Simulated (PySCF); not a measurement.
[Fe(NCO)4]2-: Fe(II) (d6), charge -2. The structure is a PBE0-D3(BJ)/def2-SVP, IEF-PCM water geometry optimised for multiplicity 5; coordination tetrahedral, point group D2d, metal–donor distances 2.01 Å.

Method (PySCF 2.14, density fitting): CASSCF(6,5) with orbitals averaged over all microstates of the shell, strongly contracted NEVPT2 on the averaged canonical orbitals; basis x2c-TZVPall on the metal, x2c-SVPall elsewhere; spin-free X2C; IEF-PCM water; spin-orbit coupling by state interaction with the mean-field operator over all roots.

CASSCF energies above the lowest CASSCF root:

| state | CASSCF / cm⁻¹ |
| --- | --- |
| 5A1 (from 5E) | 0 |
| 5B1 (from 5E) | 438 |
| 5E (from 5T2) | 3621 |
| 5B2 (from 5T2) | 4894 |
| 3A2 (from 3T1) | 18777 |
| 3E (from 3T1) | 19631 |
| 3A1 (from 3E) | 21579 |
| 3B1 (from 3E) | 21659 |
| 3E | 22096 |
| 3A2 (from 3T1) | 22934 |
| 3B2 (from 3T2) | 23018 |
| 3E | 23646 |
| 3B1 (from 3A2) | 25233 |
| 3E (from 3T1) | 25592 |
| 3A2 (from 3T1) | 26448 |
| 3E (from 3T2) | 26622 |
| 3A1 | 26883 |
| 3B2 (from 3T2) | 27518 |
| 3B1 (from 3E) | 28022 |
| 3A1 (from 3E) | 28614 |
| 3E (from 3T1) | 28675 |
| 1B2 (from 1T2) | 29549 |

Task: How does dynamic correlation (SC-NEVPT2) move these states?

Result: 
```tsv
state	NEVPT2 / cm⁻¹	shift / cm⁻¹
5A1 (from 5E)	0	0
5B1 (from 5E)	463	+25
5E (from 5T2)	4233	+612
5B2 (from 5T2)	5697	+803
3A2 (from 3T1)	16440	-2338
3E (from 3T1)	17653	-1977
3A1 (from 3E)	20455	-1124
3B1 (from 3E)	20573	-1086
3E	19913	-2182
3A2 (from 3T1)	20700	-2234
3B2 (from 3T2)	21450	-1568
3E	22034	-1612
3B1 (from 3A2)	22570	-2663
3E (from 3T1)	24368	-1224
3A2 (from 3T1)	25514	-934
3E (from 3T2)	24881	-1741
3A1	24569	-2313
3B2 (from 3T2)	26121	-1397
3B1 (from 3E)	26030	-1992
3A1 (from 3E)	26632	-1982
3E (from 3T1)	26673	-2002
1B2 (from 1T2)	26842	-2708
```

NEVPT2 lifts 5E (from 5T2) from 3621 to 4233 cm⁻¹; on the d shell alone such lifts tend to overshoot. Gaps between spin states lean to high spin in this active space.

The PySCF run behind this (13 atoms in its input) took 37 s of wall time on one thread of Arm Neoverse V1, with a peak memory of 1 GiB. The host was shared with other jobs, which can slow a run.
